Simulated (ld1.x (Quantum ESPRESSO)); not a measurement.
## Am (Z = 95): RRKJ pseudisation with LDA (PZ), scalar-relativistic reference atom.

```json
{
  "Element": "americium (Am)",
  "Generator": "ld1.x (Quantum ESPRESSO) 7.5",
  "Type": "norm-conserving RRKJ (Kleinman–Bylander form)",
  "Functional": "LDA (PZ)",
  "Relativity": "scalar-relativistic",
  "Frozen core": "[Xe] 4f14 5d10 5f7",
  "Valence charge": "10",
  "Reference configuration": "6s2 6p6 6d0 7s1 7p0 (charge +1)",
  "Partial waves": "6s (bound): rc 2.40 bohr; 6d (bound, empty): rc 2.50 bohr; 6p (bound): rc 1.70 bohr",
  "Local potential": "the p channel",
  "Core correction": "Bessel-smoothed model core inside 0.75 bohr",
  "rho0": "0.001"
}
```

Occupied shells without a wave of their own: 7s. They enter only through the test configuration that unscreens the potential, and ld1.x also counts them in the model core charge.

All-electron outer shells of the reference configuration (LDA (PZ), scalar-relativistic, ld1.x):

```csv
shell,level (eV),outermost node (bohr),outermost maximum (bohr)
6s,-57.48,0.73,1.26
6p,-29.43,0.83,1.52
7s,-9.34,1.65,3.23
5f,-9.03,0.41,0.96
6d,-7.00,1.01,2.33
7p,-5.22,2.11,4.41
```

(1) Estimate the cutoffs (Ry, on a coarse ladder) from which the occupation-weighted sum of valence levels, in a spherical-Bessel basis at the reference potential, stays within 10 and 1 mRy of its value at 400 Ry.

(2) Does the potential have ghost states?

(3) Which valence shell sets the plane-wave cutoff?

## Answers

(1) 50 Ry and 70 Ry.

(2) No extra level below or beside the all-electron valence levels (s, d, p, f tested).

(3) 6p: its level needs 55 Ry to come within 1 mRy, against 30 Ry for 7s.

Its largest configuration-test error is -349 meV (6s2 6p6 6d0 7s0 7p0). 2 of 9 tests not solved or not reliable. Not counted: 6s2 6p6 6d0 7s1 7p1 (solver errors, printed error -1.7 eV); 6s2 6p6 6d0 7s0 7p1 (solver errors, printed error -2.3 eV).

ld1.x takes every shell without a wave as core, so the model core holds the 7s electrons as well and exchange and correlation see them twice. This cancels in the reference configuration, but the file is broken for other ones, and its errors say nothing about a proper core correction.

The run behind this took 3.3 s of wall time on one thread (processor not recorded).
